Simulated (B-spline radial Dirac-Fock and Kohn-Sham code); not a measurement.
**Radiative decay of the L3 hole in Pa⁶⁺**

System: the Pa⁶⁺ ion, configuration [Xe] 4f14 5d10 6s2 6p5.

Input of the calculation (task.json; shells as n, l, electrons):

```json
{"items": [{
  "Z": 91,
  "q": 6,
  "cfg": [[1, 0, 2], [2, 0, 2], [2, 1, 6], [3, 0, 2], [3, 1, 6], [3, 2, 10], [4, 0, 2], [4, 1, 6], [4, 2, 10], [4, 3, 14], [5, 0, 2], [5, 1, 6], [5, 2, 10], [6, 0, 2], [6, 1, 5]],
  "A": 231,
  "rrms": 5.6995,
  "do": ["binding", "quiet", "decay"],
  "holes": ["K", "L1", "L2", "L3", "M1", "M2", "M3", "M4", "M5", "N1", "N2", "N3", "N4", "N5", "N6", "N7"]
}]}
```

Run with: `python xray_run.py task.json out`

Level of theory: a relativistic independent-particle model: LDA orbitals of the hole state, radiative multipoles to third order, Auger rates from the Coulomb interaction with a continuum orbital, Dirac-Fock energies; an atomic code on a B-spline grid.

```
 line  multipole  energy (eV)  width (meV)  share (%)
L3-M1         E1      11357.7          152       4.47
L3-M2         E2      11718.9         1.94     0.0571
L3-M3         E2      12549.3         1.76     0.0518
L3-M4         E1      13119.6          262       7.69
L3-M5         E1      13286.7         2300       67.6
L3-N1         E1      15338.6         39.0       1.15
L3-N4         E1      15978.9         51.7       1.52
L3-N5         E1      16018.9          474       13.9
L3-N7         E2      16373.0         3.60      0.106
L3-O1         E1      16419.2         9.95      0.293
L3-O4         E1      16633.8         10.0      0.295
L3-O5         E1      16641.4         92.2       2.71
L3-P1         E1      16693.4         2.36     0.0694
```

The listed lines hold 99.9 % of the radiative rate. The radiative width is 3.40 eV in the length form and 3.45 eV in the velocity form; the two differ because the transition energies are not eigenvalue differences of the potential that gave the orbitals.
